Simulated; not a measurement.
C$_{4}$H$_{5}$ (SMILES [CH2]C#CC), doublet (typed; the unrestricted solution is spin-contaminated), at a GFN2-xTB geometry; HF/6-31G* run with an electronic-structure code.

A correct input:

The program was given this input:
Input:
```yaml
crystal:
  periodic: [false, false, false]
  atoms:
    - {symbol: C, position_ang: [-0.01669866, -0.14473260, 2.05451619]}
    - {symbol: C, position_ang: [-0.00572650, -0.05021694, 0.70569704]}
    - {symbol: C, position_ang: [0.00420741, 0.03413279, -0.51310411]}
    - {symbol: C, position_ang: [0.01585773, 0.13725248, -1.95067878]}
    - {symbol: H, position_ang: [-0.94506085, -0.19981979, 2.59400011]}
    - {symbol: H, position_ang: [0.90273351, -0.16585290, 2.61141141]}
    - {symbol: H, position_ang: [-0.00059800, 1.18728795, -2.25276024]}
    - {symbol: H, position_ang: [0.91722312, -0.32377874, -2.35724285]}
    - {symbol: H, position_ang: [-0.86013765, -0.35645090, -2.37399048]}
basis:
  gaussian:
    orbitals: 6-31G*
hamiltonian:
  xc: hf
magnetization: {spin_polarized: true, initial_magnetization: 1}
```

It converges to -154.29379 Eh.

Edit:
```diff
   atoms:
-    - {symbol: C, position_ang: [-0.01669866, -0.14473260, 2.05451619]}
+    - {symbol: C, position: [-0.01669866, -0.14473260, 2.05451619]}
```

Q: Predict the outcome of the edited job.

A: position was typed without its unit. The program stops before any SCF cycle: `Error: invalid value for 'crystal.atoms': an atom of a molecule in open space has symbol and position_ang alone`.

Edit:
```diff
 magnetization: {spin_polarized: true, initial_magnetization: 1}
+total_charge: 0.5
```

Q: What happens when this is run?

A: The charge isn't a whole number. The program stops before any SCF cycle: `Error: invalid value for 'total_charge': a molecule in open space takes a whole number`.

Edit:
Input:
```diff
   gaussian:
-    orbitals: 6-31G*
+    orbitals_basis: 6-31G*
 hamiltonian:
```

Q: What does the program do after this edit?

A: A key is misspelt. The program stops before any SCF cycle: `Error: YAML parse error: error: line 15 column 5: unknown field 'orbitals_basis', expected one of orbitals, fitting, final_grid, nuclear_model, ghost_atoms, point_charges, symmetry_tolerance_ang, pivot_positions_ang, initial_orbitals, maximum_overlap, occupati`.

Edit:
```diff
 magnetization: {spin_polarized: true, initial_magnetization: 1}
+accuracy: tight
```

Q: Predict the outcome of the edited job.

A: accuracy has a value that isn't offered. The program stops before any SCF cycle: `Error: YAML parse error: error: line 19 column 1: unknown variant 'tight', expected one of low, medium, high`.
